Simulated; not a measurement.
Input (MP2/def2-TZVP):

Input:
```yaml
crystal:
  periodic: [false, false, false]
  atoms:
    - {symbol: W, position_ang: [-0.00000000, -0.00000000, -0.12789373]}
    - {symbol: C, position_ang: [0.00000000, 0.00000000, 1.57735606]}
basis:
  gaussian:
    orbitals: def2-TZVP
magnetization: {spin_polarized: true, initial_magnetization: 2}
correlation: {method: mp2, electrons: outside_noble_gas}
relax: {f_tol: 0.003, max_steps: 100}
```

End of the output:

```
mean field: 0.13 GiB planned
mean field -2832.03420335 eV, -104.0753373514 hartree, gradient 1.9e-6 eV, S^2 3.593748; 0 other end points of the search recorded, 0 dependent functions left out
5 core orbitals not correlated
reference -2832.03420335 eV, -104.0753373514 hartree; 6, 4 occupied and 60, 62 virtual orbitals, 624 factors
densities: 0.13 GiB planned
second order -6.47955794 eV of doubles, -0.00000000 eV of singles
the calculation of the forces begins
relax step   4: F+E_penalty+E_count = -2838.51376129 eV  Δ(F+E_penalty+E_count) = -1.468e-2 eV  max|allowed force component| = 4.085e-2 eV/Å  Δτ_max = 0.0138 Å  (51 SCF iters, accepted)
these checks for a lower state are left out or cut short: starts, cluster_reference, orbital_swaps, neighbouring_geometries, increment
integrals: 0.02 GiB planned
624 factors; integrals over basis functions are off by at most 2.8e-4 eV
mean field: 0.13 GiB planned
mean field evaluation 352: about -2832.0224 eV, gradient 1.2e-3 eV
mean field -2832.02429784 eV, -104.0749733305 hartree, gradient 1.3e-6 eV, S^2 3.588360; 0 other end points of the search recorded, 0 dependent functions left out
5 core orbitals not correlated
reference -2832.02429784 eV, -104.0749733305 hartree; 6, 4 occupied and 60, 62 virtual orbitals, 624 factors
densities: 0.13 GiB planned
second order -6.48948685 eV of doubles, -0.00000000 eV of singles
the calculation of the forces begins
relax step   5: F+E_penalty+E_count = -2838.51378469 eV  Δ(F+E_penalty+E_count) = -2.340e-5 eV  max|allowed force component| = 6.054e-5 eV/Å  Δτ_max = 0.0006 Å  (48 SCF iters, accepted)
these checks for a lower state are left out or cut short: cluster_reference
integrals: 0.02 GiB planned
624 factors; integrals over basis functions are off by at most 2.8e-4 eV
mean field: 0.13 GiB planned
mean field evaluation 384: about -2775.5890 eV, gradient 7.2e2 eV
mean field evaluation 416: about -2831.6437 eV, gradient 3.7e-1 eV
mean field evaluation 448: about -2829.8152 eV, gradient 3.1e-3 eV
mean field evaluation 480: about -2831.6379 eV, gradient 5.6e-1 eV
mean field evaluation 512: about -2830.7695 eV, gradient 1.4e-2 eV
mean field evaluation 544: about -2831.6437 eV, gradient 7.8e-1 eV
mean field evaluation 576: about -2832.0125 eV, gradient 1.1e0 eV
mean field evaluation 608: about -2830.4965 eV, gradient 2.4e0 eV
mean field evaluation 640: about -2831.6534 eV, gradient 2.1e-1 eV
mean field evaluation 672: about -2832.0243 eV, gradient 1.3e-6 eV
mean field -2832.02429784 eV, -104.0749733305 hartree, gradient 1.3e-6 eV, S^2 3.588360; 23 other end points of the search recorded, 0 dependent functions left out
5 core orbitals not correlated
reference -2832.02429784 eV, -104.0749733305 hartree; 6, 4 occupied and 60, 62 virtual orbitals, 624 factors
densities: 0.13 GiB planned
second order -6.48948685 eV of doubles, -0.00000000 eV of singles
the calculation of the forces begins
Total energy: -2838.51378469 eV, -104.3134575736 hartree
Atom 0 at    -0.000000    -0.000000    -0.097973 Å, force    -0.000000    -0.000000    -0.000061 eV/Å
Atom 1 at     0.000000     0.000000     1.547436 Å, force     0.000000     0.000000     0.000061 eV/Å
Dipole moment:     0.000000     0.000000    -1.188359 e Å
Checks for a lower state left out: cluster_reference
```

The spin state was set by rule; other spins were not relaxed.

The determinant is spin-contaminated: <S^2> is 3.59 against 2.00 for a pure state.
